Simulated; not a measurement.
MgMe(CCH) (C₃H₄Mg). The state is a triplet with charge 0. Geometry PBE-D4/def2-TZVP, that of the neutral singlet; atoms count from 1.

```tsv
atom	x (Å)	y (Å)	z (Å)
Mg1	-0.009	0.004	0.000
C2	-2.007	0.212	0.557
H3	-2.447	-0.752	0.859
H4	-2.621	0.607	-0.267
H5	-2.121	0.902	1.408
C6	1.942	-0.202	-0.540
C7	3.117	-0.329	-0.866
H8	4.146	-0.441	-1.151
```

At PBE0-D4/def2-TZVP a singlet of charge 0 lies 4.82 eV below the triplet at the same geometry.

Problem. Estimate the Mulliken populations from the PBE0/def2-TZVP orbitals of the program.

Solution. 
| atom | charge (e) | spin (α − β) |
| --- | --- | --- |
| Mg1 | -0.08 | 1.18 |
| C2 | -0.17 | 0.62 |
| H3 | 0.18 | 0.03 |
| H4 | 0.18 | 0.03 |
| H5 | 0.18 | 0.03 |
| C6 | -0.19 | 0.19 |
| C7 | -0.26 | -0.08 |
| H8 | 0.16 | 0.01 |
Mulliken values and Mayer orders depend strongly on the basis.

Problem. Where does the spin sit?

Solution. Summed by element: Mg 1.18, C 0.73, H 0.09, of 2 unpaired in all. Largest on single atoms: Mg1 1.18, C2 0.62, C6 0.19.

Problem. And the Mayer bond orders between bonded heavy atoms (over 0.3)?

Solution. Mg1–C6 0.74 (2.03 Å); C6–C7 2.65 (1.23 Å).
